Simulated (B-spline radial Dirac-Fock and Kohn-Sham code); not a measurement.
# Subshell photoionisation cross sections of Ac against photon energy

System: neutral actinium, [Rn] 6d1 7s2.

Calculated with a B-spline atomic structure program, using the independent-particle Dirac-Slater model, thresholds from Dirac-Fock. Values are in kb; a dash marks an energy below the computed threshold.

```
hν (eV)     1s      3s     4d3/2        5s        6s
   62.7      –       –         –         –       125
   65.1      –       –         –         –       114
   91.9      –       –         –         –      64.8
    191      –       –         –         –      32.8
    237      –       –         –         –      25.9
    304      –       –         –      55.2      19.0
    368      –       –         –      49.7      15.0
    384      –       –         –      48.1      14.2
    403      –       –         –      46.2      13.3
    474      –       –         –      40.3      10.8
    515      –       –         –      37.4      9.64
    574      –       –         –      33.5      8.31
    653      –       –         –      29.1      6.94
   3890      –       –      24.3      2.06     0.421
   4520      –       –      16.9      1.59     0.325
   6090      –    10.9      7.88     0.949     0.193
   6550      –    9.85      6.49     0.834     0.169
  15000      –    2.47     0.561     0.176    0.0355
  27500      –   0.757    0.0747    0.0514    0.0103
  82900      –  0.0666   0.00139   0.00441  0.000885
  91500      –  0.0528  0.000968   0.00349  0.000701
  93400      –  0.0503  0.000897   0.00333  0.000668
 154000  0.606  0.0151  0.000142  0.000995  0.000200
```

At 154000 eV the multipoles beyond E1 give 16.2 % of 1s, 22.3 % of 3s, 64.9 % of 4d3/2, 22.6 % of 5s, 22.6 % of 6s.

Run: 8.9 s of CPU time on 1 thread of AMD EPYC 7R43 64-Core Processor (shared host), peak memory 0.51 GiB.
